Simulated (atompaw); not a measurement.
# Building the PAW (atompaw) potential for Ti (PBE, scalar-relativistic).

The input file (atompaw 4.2.0.5):

```
Ti 22
GGA-PBE scalarrelativistic loggrid 1500 logderivrange -2 5 176
4 4 3 0 0 0
4 1 0
3 2 2
0 0 0
c
c
c
v
c
c
v
v
2
3.00 2.85 2.20 2.85
y
0.6
n
y
0.55
n
y
0.5
n
custom polynom2 7 10 vanderbiltortho sinc
3 0 troulliermartins
3.00
3.00
3.00
3.00
2.80
3.00
PWSCFOUT
UPFDX 0.0125d0 UPFXMIN -7.d0 UPFZMESH 22.d0
END
```

Command:

```bash
atompaw < Ti.input > Ti.log
```

Resulting log (summary file):

```
Completed calculations for Ti (AE)

 Exchange-correlation type: GGA, Perdew-Burke-Ernzerhof

 Radial integration grid is logarithmic
 r0 =   3.7230371E-04 h =   8.1906817E-03   n =      1500 rmax =   8.0000000E+01

 Scalar relativistic calculation

 AEatom converged in  36 iterations
   nz     =  22.00
   delta  =       5.338054491507E-17

 All Electron Orbital energies:
  n  l      occupancy      energy
  1  0      2.0000000E+00 -3.5785631E+02
  2  0      2.0000000E+00 -3.9464124E+01
  3  0      2.0000000E+00 -4.6034803E+00
  4  0      2.0000000E+00 -3.2831708E-01
  2  1      6.0000000E+00 -3.2652444E+01
  3  1      6.0000000E+00 -2.8562192E+00
  4  1      0.0000000E+00 -1.0776575E-01
  3  2      2.0000000E+00 -3.1302195E-01

 Total energy
   Total                    :    -1707.12891709136329

 ---
 Completed calculations for Ti (SC)

 Exchange-correlation type: GGA, Perdew-Burke-Ernzerhof

 Radial integration grid is logarithmic
 r0 =   3.7230371E-04 h =   8.1906817E-03   n =      1500 rmax =   8.0000000E+01

 Scalar relativistic calculation

 SCatom converged in   4 iterations
   nz     =  22.00
   delta  =       4.415000191193E-17

 Valence Electron Orbital energies:
  n  l      occupancy      energy
   4  0      2.0000000E+00 -3.2831708E-01
   4  1      0.0000000E+00 -1.0776575E-01
   3  2      2.0000000E+00 -3.1302195E-01

 Total energy
   Total                    :    -1707.12891709175938
   Valence                  :      -87.09630341435587

 PAW parameters:
       lmax =            2
         rc =    3.0211434265626753
        irc =         1100
   rc_shape =    2.8527782208069796
    rc_vloc =    2.2129898539907571
    rc_core =    2.8527782208069796
   Vloc: Norm-conserving Troullier-Martins with l= 3;e=   0.0000E+00
   Projector type: improved polynomial pseudization + Vanderbilt ortho.
   Sinc^2 compensation charge shape zeroed at   2.8528E+00

 Number of basis functions     6
 No.   n  nodes  l      Energy         Cp coeff         Occ
  1    4    3    0   -0.3283171E+00  0.7827028E+02  0.2000000E+01
  2  999    4    0    0.6000000E+00  0.2861035E+01  0.0000000E+00
  3    4    2    1   -0.1077658E+00  0.4612418E+03  0.0000000E+00
  4  999    3    1    0.5500000E+00  0.3704017E+02  0.0000000E+00
  5    3    0    2   -0.3130219E+00  0.3939760E+02  0.2000000E+01
  6  999    1    2    0.5000000E+00 -0.2149799E+02  0.0000000E+00

 Eigenvalues of overlap operator (in the basis of projectors):
    1        1.32523209E-01
    2        7.46034182E-01
    3        2.60775108E+00
    4        9.27166076E+01
    5        2.00444286E+03
    6        1.72760557E+06

 Orbital leakage outside PAW augmentation regions
   orb  is_core?  %out_of_sphere
   1 0    T          -0.00
   2 0    T           0.00
   3 0    T           0.03
   4 0    F          60.20
   2 1    T           0.00
   3 1    T           0.17
   4 1    F          83.53
   3 2    F           8.78

 Summary of PAW energies
   Total valence energy     :    -87.09668910511103
   Smooth energy            :      1.16233185392335
   One center               :    -88.25902095903437
   Smooth kinetic           :      1.19483143098905
   Vloc energy              :     -0.50119188402763
   Smooth exch-corr         :     -1.11872723612020
   One-center xc            :    -82.72070100033685
```

The run took about 4 s on one core of a shared server CPU.
